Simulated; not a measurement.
Md III, configuration [Rn] 5f13 (the NIST ground configuration).

Method: scalar-relativistic Kohn-Sham, LDA (Slater exchange, Perdew-Wang correlation), spin-polarised, spherical densities, point nucleus; open shells are filled with parallel spins first (spin-orbit coupling, left out, can overturn this in heavy ions); computed with a radial shooting solver on a logarithmic mesh with Libxc functionals.

Energy parts (Ry):
| part | energy |
|---|---|
| total | -71272.1521 |
| kinetic | 88107.4003 |
| electron-nucleus | -184353.1222 |
| Hartree | 26061.9938 |
| exchange-correlation | -1088.4240 |

Orbitals (lengths in bohr, moments of r in powers of bohr; <r^-3> diverges for s and p1/2; r(max) is where P^2 peaks):
orbital  occ.  eigenvalue (Ry)    r(max)      <r^2>  <r^-3>
1s down     1        -10774.97  0.006747  0.0001978       -
1s up       1        -10774.97  0.006747  0.0001978       -
2s up       1        -2091.456   0.04145   0.002920       -
2s down     1        -2091.456   0.04145   0.002920       -
2p up       3        -1668.775   0.03661   0.002776   71520
2p down     3        -1668.774   0.03661   0.002776   71520
3s up       1        -543.8640    0.1183    0.01878       -
3s down     1        -543.8534    0.1183    0.01878       -
3p up       3        -429.1720    0.1237    0.02107   18010
3p down     3        -429.1608    0.1237    0.02107   18010
3d up       5        -344.7648    0.1016    0.01771    1816
3d down     5        -344.7557    0.1016    0.01771    1816
4s up       1        -146.3929    0.2623    0.08503       -
4s down     1        -146.3851    0.2623    0.08503       -
4p up       3        -109.1430    0.2856     0.1025    4974
4p down     3        -109.1357    0.2856     0.1025    4974
4d up       5        -77.00428    0.2880     0.1107   465.3
4d down     5        -76.99628    0.2880     0.1107   465.3
4f up       7        -44.68441    0.2456     0.1041   107.6
4f down     7        -44.67335    0.2456     0.1041   107.6
5s up       1        -34.60093    0.5320     0.3442       -
5s down     1        -34.56928    0.5319     0.3440       -
5p up       3        -22.59266    0.5981     0.4484    1303
5p down     3        -22.55399    0.5979     0.4481    1304
5d up       5        -11.52540    0.6661     0.6047   102.4
5d down     5        -11.48231    0.6659     0.6045   102.5
6s up       1         -5.71113     1.115      1.678       -
6s down     1         -5.67543     1.115      1.683       -
6p up       3         -2.99283     1.371      2.785   188.9
6p down     3         -2.96827     1.374      2.801   187.4
5f up       7         -1.53283    0.8051      1.428   12.32
5f down     6         -1.49311    0.8051      1.445   12.27

The highest occupied level is 5f down at -20.315 eV. Spin moment in Bohr magnetons: 1. For comparison, the ionisation energy in NIST's Atomic Spectra Database is 24.3 eV (semi-empirical). In exact Kohn-Sham theory the highest level is minus the ionisation energy, but local and semilocal functionals leave it too shallow, through self-interaction and a potential that decays too fast; potentials with the right tail come closer. The density falls to 0.001 e/bohr^3 at r = 3.46 bohr. Summed over all electrons, <r^2> = 51.92 bohr^2, which gives a Langevin (diamagnetic) susceptibility term of -41.1 x 10^-6 cm^3/mol.

Time and hardware: the calculation behind this took 0.51 s (wall time) on one thread (processor not recorded).
